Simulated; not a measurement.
A set of 12 reactions (group exchange), with CCSD(T)/CBS values in kJ/mol:

```csv
reaction,ΔE
`[CH3][SnH]([CH3])[SiH3]` + `C#CSS` → `C#[C][SnH]([CH3])[CH3]` + `[SiH3]SS`,-91.8
`CC(C)CCC(C)C` + `CC(C)[SiH]` → `CC(C)[Si]C(C)C` + `CCC(C)C`,-22.2
`C[CH2][Al]([CH3])[F]` + `CBC#CCC` → `C[BH][Al]([CH3])[F]` + `CCC#CCC`,106.7
`BOC(=C)[SiH3]` + GeH₄ → `C=[C]([SiH3])[GeH3]` + `BO`,-66.3
`C[CH](C)[Sn][Cl]` + `CCC(C)CC` → `CCC(C)(C)CC` + `C[CH2][Sn][Cl]`,-9.5
`F[Si](F)(F)CS` + `[Cl][GeH3]` → `S[CH2][GeH2][Cl]` + `F[SiH](F)F`,-0.3
`O[SiH2]O[SiH2]F` + CH₄ → `C[SiH2]O[SiH2]F` + H₂O,107.1
`[GaH2][SeH]` + `N[SiH2]S` → `N[SiH](S)[GaH2]` + H₂Se,100.2
`[CH3][GeH2][CH](F)F` + `FC1OCO1` → `CC1(F)OCO1` + `F[CH](F)[GeH3]`,1.4
`C[B](F)[GeH3]` + `CNC(O)S` → `CB(F)C(O)S` + `C[NH][GeH3]`,-48.6
`O[SiH](F)O[SiH2]Cl` + `FC1CCO1` → `O[SiH](F)O[SiH2]F` + `ClC1CCO1`,-40.5
`C[CH](O)[GaH2]` + `C#CC=S` → `CC#CC=S` + `O[CH2][GaH2]`,-10.7
```

Computed with an electronic-structure code on PBE0-D4/def2-TZVP structures; ΔE is electronic, products minus reactants. CBS: MP2 limit from def2 TZ/QZ plus the TZ coupled-cluster correction, frozen cores. This one scheme is used for every species. DFT in def2-TZVPP. B3LYP here is the variant with VWN-RPA as its local correlation; programs differ in this. Elements past krypton have def2 core potentials. For Ga, Ge, Se, Sn outer-core shells are correlated without core-valence functions, which leaves a few kJ/mol of doubt a bond. Scalar relativity is left out up to krypton. One conformer a species, not always the lowest. Close contacts that the SMILES don't draw, and that count in the energies: Ga···S 2.70 Å in `N[SiH](S)[GaH2]`; S···B 2.43 Å in `CB(F)C(O)S`; Ga···O 2.32 Å in `C[CH](O)[GaH2]`.

Q: Give the mean, mean absolute and largest difference (level minus CCSD(T)/CBS, kJ/mol) for: r2SCAN-D4, PBE0-D4, B3LYP-D4, ωB97M-V, r2SCAN, B3LYP, MP2/def2-TZVPP, SCS-MP2/def2-TZVPP, CCSD/def2-TZVPP, CCSD(T)/def2-TZVPP, HF/def2-QZVPP, SCS-MP2/def2-QZVPP, HF/CBS(def2), CCSD/CBS(def2). (Estimate.)

A: the program gave:
```csv
level,mean,mean absolute,largest
r2SCAN-D4,4.4,7.7,20.0
PBE0-D4,2.9,8.0,22.6
B3LYP-D4,3.1,6.6,18.3
ωB97M-V,2.7,4.6,10.2
r2SCAN,4.6,7.7,19.9
B3LYP,4.7,7.7,18.9
MP2/def2-TZVPP,-0.6,4.5,-8.1
SCS-MP2/def2-TZVPP,-0.2,3.9,9.7
CCSD/def2-TZVPP,0.8,2.6,5.8
CCSD(T)/def2-TZVPP,0.6,1.4,2.6
HF/def2-QZVPP,3.1,12.9,41.3
SCS-MP2/def2-QZVPP,-0.6,4.1,10.5
HF/CBS(def2),3.1,12.9,41.4
CCSD/CBS(def2),0.2,1.9,6.0
```

The largest T1 diagnostic in the set is 0.016, for `C#CC=S` (customary mark 0.02).

CCSD(T)/CBS is a level of theory with its own doubt, and the functionals carry their triple-zeta basis error, so these figures describe this set and don't rank the functionals.

Wall times of runs on species here (3 to 26 atoms): PBE0-D4/def2-TZVPP single point (48 runs), 0.2 to 21 s each on 2 to 8 threads, plus one NVIDIA H100 GPU for 8 of the runs; CCSD(T)/def2-QZVPP single point (5 runs), 1.4 to 37 s each on 2 threads; MP2/def2-QZVPP single point (43 runs), 3.3 to 90 s each on 2 to 8 threads, plus one NVIDIA H100 GPU for 10 of the runs; PBE0-D4/def2-TZVP vibrational analysis (34 runs), 0.8 s to 4.7 min each on 2 to 8 threads, plus one NVIDIA H100 GPU for 3 of the runs. They ran on various AMD EPYC, Arm Neoverse and Intel Xeon processors (where recorded). Some hosts and some GPUs were shared with other jobs. The program was a development build.
